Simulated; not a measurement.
**Nudged elastic band run: FH₈NSi₂**

input.yaml

```yaml
crystal:
  periodic: [false, false, false]
  atoms:
    - { symbol: Si, position_ang: [0.237542, 0.054426, -0.022413] }
    - { symbol: Si, position_ang: [0.165169, 0.002126, 2.329615] }
    - { symbol: H, position_ang: [-1.261892, -0.313333, 2.785274] }
    - { symbol: H, position_ang: [0.994499, -1.043684, 3.03332] }
    - { symbol: H, position_ang: [0.44859, 1.350878, 2.940918] }
    - { symbol: H, position_ang: [1.675259, 0.283718, -0.411444] }
    - { symbol: "N", position_ang: [-0.724748, 1.312174, -0.69769] }
    - { symbol: H, position_ang: [-1.699573, 1.291724, -0.361288] }
    - { symbol: H, position_ang: [-0.342111, 2.259833, -0.758537] }
    - { symbol: H, position_ang: [-0.199332, -1.304816, -0.500844] }
    - { symbol: F, position_ang: [-2.692609, 0.217175, 0.897005] }
    - { symbol: H, position_ang: [-2.159895, 0.019278, 1.669186] }
basis:
  gaussian: { orbitals: def2-SVP }
hamiltonian:
  xc: lda
neb:
  order_check: false
  images: 5
  f_tol: 0.05
  max_iterations: 60
  final_atoms:
    - { symbol: Si, position_ang: [-0.5073427, -0.20794299, -0.63553762] }
    - { symbol: Si, position_ang: [-0.25457681, 0.21186889, 2.96774381] }
    - { symbol: H, position_ang: [-0.74797988, 0.64553505, 4.32178456] }
    - { symbol: H, position_ang: [0.867818, -0.77652912, 3.11672207] }
    - { symbol: H, position_ang: [0.27121163, 1.42682415, 2.2401811] }
    - { symbol: H, position_ang: [0.58595852, -0.68523865, 0.27903987] }
    - { symbol: "N", position_ang: [-0.60890185, 1.48594507, -0.50889979] }
    - { symbol: H, position_ang: [-1.11139465, 2.05339119, -1.19640515] }
    - { symbol: H, position_ang: [-0.53373748, 1.94276969, 0.40629824] }
    - { symbol: H, position_ang: [-0.28780825, -0.5644054, -2.07523945] }
    - { symbol: F, position_ang: [-1.85701622, -1.00702853, -0.18018517] }
    - { symbol: H, position_ang: [-1.37533131, -0.39569034, 2.16759952] }
  initial_path:
    images:
      - { positions_ang: [[0.237542, 0.054426, -0.022413], [0.165169, 0.002126, 2.329615], [-1.261892, -0.313333, 2.785274], [0.994499, -1.043684, 3.03332], [0.44859, 1.350878, 2.940918], [1.675259, 0.283718, -0.411444], [-0.724748, 1.312174, -0.69769], [-1.699573, 1.291724, -0.361288], [-0.342111, 2.259833, -0.758537], [-0.199332, -1.304816, -0.500844], [-2.692609, 0.217175, 0.897005], [-2.159895, 0.019278, 1.669186]] }
      - { positions_ang: [[0.16430713, 0.03891591, -0.01283005], [0.10331377, 0.00221553, 2.41175851], [-1.2869223, -0.34959608, 2.87118355], [0.99424682, -1.00277732, 3.04775101], [0.3858257, 1.34963203, 2.98413058], [1.58404107, 0.19799091, -0.42739281], [-0.76623544, 1.36918612, -0.66831831], [-1.75444929, 1.33304257, -0.54337641], [-0.34126054, 2.31010124, -0.72919617], [-0.34863143, -1.26692888, -0.49802312], [-2.38983386, 0.13934719, 0.78984935], [-1.90350262, 0.00836979, 1.67756588]] }
      - { positions_ang: [[0.09107226, 0.02340582, -0.00324711], [0.04145854, 0.00230506, 2.49390202], [-1.31195259, -0.38585916, 2.95709309], [0.99399463, -0.96187063, 3.06218202], [0.3230614, 1.34838605, 3.02734317], [1.49282313, 0.11226382, -0.44334163], [-0.80772288, 1.42619824, -0.63894662], [-1.80932558, 1.37436114, -0.72546483], [-0.34041007, 2.36036948, -0.69985534], [-0.49793087, -1.22904177, -0.49520224], [-2.08705872, 0.06151937, 0.68269369], [-1.64711024, -0.00253843, 1.68594577]] }
      - { positions_ang: [[0.01783739, 0.00789573, 0.00633584], [-0.02039669, 0.00239459, 2.57604553], [-1.33698289, -0.42212224, 3.04300264], [0.99374245, -0.92096395, 3.07661303], [0.2602971, 1.34714008, 3.07055575], [1.4016052, 0.02653673, -0.45929044], [-0.84921032, 1.48321037, -0.60957492], [-1.86420187, 1.41567971, -0.90755324], [-0.33955961, 2.41063772, -0.67051451], [-0.6472303, -1.19115465, -0.49238135], [-1.78428358, -0.01630844, 0.57553804], [-1.39071787, -0.01344664, 1.69432565]] }
      - { positions_ang: [[-0.15722264, -0.06405051, -0.20762198], [-0.09845673, 0.07221935, 2.70661162], [-1.14064855, -0.06623648, 3.46926328], [0.95176763, -0.87281901, 3.08998271], [0.26393528, 1.37370143, 2.7937642], [1.12972297, -0.21072173, -0.21318034], [-0.7691075, 1.48412193, -0.57601654], [-1.61326613, 1.6282502, -1.00383721], [-0.40428557, 2.25468171, -0.31157693], [-0.52742295, -0.98223824, -1.02000072], [-1.80852779, -0.34654847, 0.3236303], [-1.38558902, -0.14086121, 1.85208361]] }
      - { positions_ang: [[-0.33228267, -0.13599675, -0.4215798], [-0.17651677, 0.14204412, 2.83717772], [-0.94431422, 0.28964929, 3.89552392], [0.90979281, -0.82467407, 3.10335239], [0.26757345, 1.40026279, 2.51697265], [0.85784074, -0.44798019, 0.03292977], [-0.68900467, 1.4850335, -0.54245817], [-1.36233039, 1.8408207, -1.10012118], [-0.46901152, 2.0987257, 0.04736066], [-0.4076156, -0.77332182, -1.54762008], [-1.832772, -0.6767885, 0.07172257], [-1.38046016, -0.26827577, 2.00984156]] }
      - { positions_ang: [[-0.5073427, -0.20794299, -0.63553762], [-0.25457681, 0.21186889, 2.96774381], [-0.74797988, 0.64553505, 4.32178456], [0.867818, -0.77652912, 3.11672207], [0.27121163, 1.42682415, 2.2401811], [0.58595852, -0.68523865, 0.27903987], [-0.60890185, 1.48594507, -0.50889979], [-1.11139465, 2.05339119, -1.19640515], [-0.53373748, 1.94276969, 0.40629824], [-0.28780825, -0.5644054, -2.07523945], [-1.85701622, -1.00702853, -0.18018517], [-1.37533131, -0.39569034, 2.16759952]] }
```

Run as:

```bash
$ dft run input.yaml --threads 2 --pin off --max-ram 3072MiB --backend cpu --events-out ev --progress --plain --runs-dir out
```

Output, in part (warnings, iteration lines, the closing report on the highest movable image, with atoms numbered from 0):

```
NEB end point (image 0): max|allowed force component| = 2.955e-2 eV/Å (the criterion of neb.relax_end_points is 1.000e-2)
NEB end point (image 6): max|allowed force component| = 2.025e-2 eV/Å (the criterion of neb.relax_end_points is 1.000e-2)
NEB iter   1: max|band force component| = 7.510e0 eV/Å  barrier→ = 4.6109 eV  barrier← = 5.7643 eV  Δτ_max = 0.2000 Å  (192 SCF iters)
NEB iter   2: max|band force component| = 4.003e0 eV/Å  barrier→ = 1.6472 eV  barrier← = 2.8005 eV  Δτ_max = 0.2000 Å  (163 SCF iters)
NEB iter   3: max|band force component| = 2.092e0 eV/Å  barrier→ = 1.4538 eV  barrier← = 2.6071 eV  Δτ_max = 0.1947 Å  (142 SCF iters)
NEB iter   4: max|band force component| = 1.861e0 eV/Å  barrier→ = 1.4569 eV  barrier← = 2.6103 eV  Δτ_max = 0.1026 Å  (143 SCF iters)
NEB iter   5: max|band force component| = 2.064e0 eV/Å  barrier→ = 1.2797 eV  barrier← = 2.4330 eV  Δτ_max = 0.0503 Å  (137 SCF iters)
NEB iter   6: max|band force component| = 1.837e0 eV/Å  barrier→ = 1.0654 eV  barrier← = 2.2188 eV  Δτ_max = 0.1004 Å  (141 SCF iters)
NEB iter   7: max|band force component| = 1.443e0 eV/Å  barrier→ = 0.7455 eV  barrier← = 1.8988 eV  Δτ_max = 0.1996 Å  (146 SCF iters)
NEB iter   8: max|band force component| = 1.496e0 eV/Å  barrier→ = 0.7846 eV  barrier← = 1.9379 eV  Δτ_max = 0.1000 Å  (139 SCF iters)
NEB iter   9: max|band force component| = 7.210e-1 eV/Å  barrier→ = 0.7514 eV  barrier← = 1.9047 eV  Δτ_max = 0.2000 Å  (137 SCF iters)
NEB iter  10: max|band force component| = 4.291e-1 eV/Å  barrier→ = 0.7037 eV  barrier← = 1.8571 eV  CI = image 2  Δτ_max = 0.1967 Å  (134 SCF iters)
NEB iter  11: max|band force component| = 1.477e0 eV/Å  barrier→ = 0.8651 eV  barrier← = 2.0184 eV  CI = image 2  Δτ_max = 0.1010 Å  (144 SCF iters)
NEB iter  12: max|band force component| = 9.745e-1 eV/Å  barrier→ = 0.9026 eV  barrier← = 2.0560 eV  CI = image 2  Δτ_max = 0.1994 Å  (135 SCF iters)
NEB iter  13: max|band force component| = 4.982e-1 eV/Å  barrier→ = 0.8630 eV  barrier← = 2.0163 eV  CI = image 2  Δτ_max = 0.1984 Å  (133 SCF iters)
NEB iter  14: max|band force component| = 2.496e-1 eV/Å  barrier→ = 0.8428 eV  barrier← = 1.9962 eV  CI = image 2  Δτ_max = 0.0933 Å  (133 SCF iters)
NEB iter  15: max|band force component| = 1.682e-1 eV/Å  barrier→ = 0.8317 eV  barrier← = 1.9851 eV  CI = image 2  Δτ_max = 0.1227 Å  (138 SCF iters)
NEB iter  16: max|band force component| = 1.514e-1 eV/Å  barrier→ = 0.8255 eV  barrier← = 1.9789 eV  CI = image 2  Δτ_max = 0.0751 Å  (137 SCF iters)
NEB iter  17: max|band force component| = 2.494e-1 eV/Å  barrier→ = 0.8198 eV  barrier← = 1.9731 eV  CI = image 2  Δτ_max = 0.0377 Å  (137 SCF iters)
NEB iter  18: max|band force component| = 2.061e-1 eV/Å  barrier→ = 0.8184 eV  barrier← = 1.9717 eV  CI = image 2  Δτ_max = 0.0753 Å  (134 SCF iters)
NEB iter  19: max|band force component| = 9.640e-2 eV/Å  barrier→ = 0.8166 eV  barrier← = 1.9700 eV  CI = image 2  Δτ_max = 0.1271 Å  (137 SCF iters)
NEB iter  20: max|band force component| = 7.888e-2 eV/Å  barrier→ = 0.8171 eV  barrier← = 1.9704 eV  CI = image 2  Δτ_max = 0.0842 Å  (133 SCF iters)
NEB iter  21: max|band force component| = 6.188e-2 eV/Å  barrier→ = 0.8162 eV  barrier← = 1.9695 eV  CI = image 2  Δτ_max = 0.0352 Å  (138 SCF iters)
NEB iter  22: max|band force component| = 7.867e-2 eV/Å  barrier→ = 0.8160 eV  barrier← = 1.9693 eV  CI = image 2  Δτ_max = 0.0164 Å  (132 SCF iters)
NEB iter  23: max|band force component| = 5.354e-2 eV/Å  barrier→ = 0.8159 eV  barrier← = 1.9692 eV  CI = image 2  Δτ_max = 0.0177 Å  (126 SCF iters)
NEB iter  24: max|band force component| = 2.187e-2 eV/Å  barrier→ = 0.8158 eV  barrier← = 1.9692 eV  CI = image 2  Δτ_max = 0.0000 Å  (264 SCF iters)
Total energy: -19988.88958479 eV, -734.5781432852 hartree
Atom 0 at    -0.322638     0.114142     0.085316 Å, force     0.006388     0.005719    -0.001954 eV/Å
Atom 1 at    -0.096963    -0.044460     2.631402 Å, force    -0.002063    -0.003222     0.003121 eV/Å
Atom 2 at    -1.020097    -0.410652     3.776429 Å, force     0.001724    -0.000321    -0.001049 eV/Å
Atom 3 at     0.971647    -1.102311     2.545130 Å, force    -0.000273    -0.000072     0.000636 eV/Å
Atom 4 at     0.511877     1.298708     2.927783 Å, force    -0.000447     0.000128    -0.001175 eV/Å
Atom 5 at     1.140451     0.467497     0.342714 Å, force    -0.000181     0.000781    -0.000600 eV/Å
Atom 6 at    -0.807953     1.489945    -0.793069 Å, force    -0.013973    -0.010756     0.003062 eV/Å
Atom 7 at    -1.782010     1.663134    -1.049657 Å, force     0.004731     0.010413    -0.005878 eV/Å
Atom 8 at    -0.143339     2.205420    -1.091815 Å, force     0.002051    -0.001297     0.001166 eV/Å
Atom 9 at    -0.279681    -1.279956    -0.469509 Å, force     0.000641    -0.002354     0.000154 eV/Å
Atom 10 at    -2.207002    -0.155960     0.522622 Å, force    -0.003181    -0.001906    -0.005191 eV/Å
Atom 11 at    -1.523393    -0.116006     1.475756 Å, force     0.004583     0.002886     0.007706 eV/Å
Dipole moment:    -0.001823     0.310950    -0.171314 e Å
```

The run converged. Neighbouring images differ by up to 1.5 eV, so the band resolves the path poorly. A vibrational analysis at the climbing image gives one clearly imaginary mode, 723i cm⁻¹: a first-order saddle point. The orbitals stay closed-shell, which can raise the energy where a bond breaks towards radicals; this wasn't checked here.

Final band (atoms are numbered from 1 in the order of the input):

```csv
image,path coordinate (Å),energy (kcal/mol),Si1–Si2 (Å),F11–H12 (Å),Si1–F11 (Å)
0,0.00,0.0,2.35,0.96,3.08
1,1.13,4.5,2.36,0.96,2.57
2,2.26,18.8,2.56,1.17,1.95
3,3.66,-15.9,3.31,1.89,1.64
4,5.06,-25.4,3.80,2.26,1.63
5,6.45,-25.9,3.76,2.39,1.63
6,7.85,-26.6,3.64,2.47,1.63
```

The run took 2.5 min on 2 threads of Arm Neoverse V1, with other jobs on the host, peak memory 0.14 GiB.
